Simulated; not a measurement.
Results of a calculation; reference values are marked as such.
Species: Np30+. Configuration: [Kr] 4d10 4f14 5s2 5p1.

Level of theory: Dirac Kohn-Sham, LB94 model potential, spin-unpolarised, spherical densities, finite nucleus; open shells fill j = l - 1/2 first; Fermi nuclear charge, rms radius 5.7436 fm (a radial shooting solver on a logarithmic mesh with Libxc functionals).

Energy parts (hartree):
kinetic: 35167.2237
electron-nucleus: -71705.4573
Hartree: 8529.0383
(The LB94 potential has no energy functional, so no total or exchange-correlation energy is given.)

Orbitals (lengths in bohr, moments of r in powers of bohr; r(90%) holds 90 % of the orbital's charge):
orbital  occ.  eigenvalue (hartree)  r(90%)  small-component weight
1s1/2       2             -4409.393  0.0249                1.31e-01
2s1/2       2             -853.9227  0.0879                3.09e-02
2p1/2       2             -826.4865  0.0760                3.12e-02
2p3/2       4             -676.8773  0.0897                2.62e-02
3s1/2       2             -239.8664   0.213                1.06e-02
3p1/2       2             -227.0561   0.205                1.06e-02
3p3/2       4             -192.4112   0.230                9.19e-03
3d3/2       4             -171.7170   0.206                9.09e-03
3d5/2       6             -164.7009   0.213                8.73e-03
4s1/2       2             -83.87109   0.447                3.91e-03
4p1/2       2             -78.01918   0.449                3.84e-03
4p3/2       4             -68.81732   0.498                3.27e-03
4d3/2       4             -59.35536   0.502                3.09e-03
4d5/2       6             -57.63939   0.516                2.96e-03
4f5/2       6             -45.22866   0.511                2.65e-03
4f7/2       8             -44.75990   0.517                2.60e-03
5s1/2       2             -40.05092   0.839                1.56e-03
5p1/2       1             -37.54257   0.860                1.50e-03
5p3/2       0             -34.60482   0.930                1.35e-03

The highest occupied level is 5p1/2 at -1021.6 eV. The electron density at the nucleus is 6.765e+06 e/bohr^3.

Run time: the run behind this took 0.29 s (wall time) on one thread (processor not recorded).
